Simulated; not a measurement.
Reaction (redistribution): `[NH2][Zr]([NH2])([F])[Cl]` + `C[SiH2]C(=N)Cl` → `[NH2][Zr]([F])([Cl])[Cl]` + `C[SiH2]C(=N)N`

Isolated molecules relaxed with PBE0-D4/def2-TZVP; ΔE leaves out vibrations. CCSD(T)/CBS adds triple-zeta CCSD(T) − MP2 to the extrapolated MP2 energy (def2 sets, frozen cores). DFT in def2-TZVPP. B3LYP here is the variant with VWN-RPA as its local correlation; programs differ in this. Elements past krypton have def2 core potentials. For Zr outer-core shells are correlated without core-valence functions, which leaves a few kJ/mol of doubt a bond. Each species was taken in one conformer, which may not be the lowest.

| level | ΔE (kcal/mol) | difference from CCSD(T)/CBS |
| --- | --- | --- |
| PBE-D4 | -26.1 | -0.3 |
| r2SCAN-D4 | -27.5 | -1.7 |
| ωB97X-V | -27.7 | -1.9 |
| ωB97M-V | -27.1 | -1.3 |
| B2PLYP | -26.8 | -1.0 |
| B3LYP | -26.8 | -1.0 |
| HF/def2-TZVPP | -30.8 | -5.0 |
| CCSD/def2-TZVPP | -26.4 | -0.6 |
| MP2/def2-QZVPP | -26.5 | -0.7 |
| SCS-MP2/def2-QZVPP | -25.9 | -0.1 |
| CCSD(T)/CBS | -25.8 | 0 |

Largest T1 diagnostic among the species: 0.016.

In def2-TZVPP, CCSD(T) changes the Hartree–Fock value by +5.0 kcal/mol (the triples alone add +0.5 kcal/mol) and MP2 changes it by +4.4 kcal/mol. From PBE to PBE0 (25 % exact exchange), in def2-TZVPP and without D4, ΔE moves by −2.1 kcal/mol.

CCSD(T)/CBS has its own doubt, a few kJ/mol and more with outer-core shells, so smaller differences from it don't rank the levels.

Wall times of runs on species here (7 to 13 atoms): PBE-D4/def2-TZVPP single point (4 runs), 1.6 to 2.9 s each; B97M-V/def2-TZVPP single point (3 runs), 4.3 to 11 s each; MP2/def2-QZVPP single point (4 runs), 8.5 to 29 s each; CCSD(T)/def2-TZVPP single point (4 runs), 81 s to 4 min each. They ran on 4 threads of various Arm Neoverse and Intel Xeon processors (where recorded). Some hosts were shared, so the times are rough. The program was a development build.
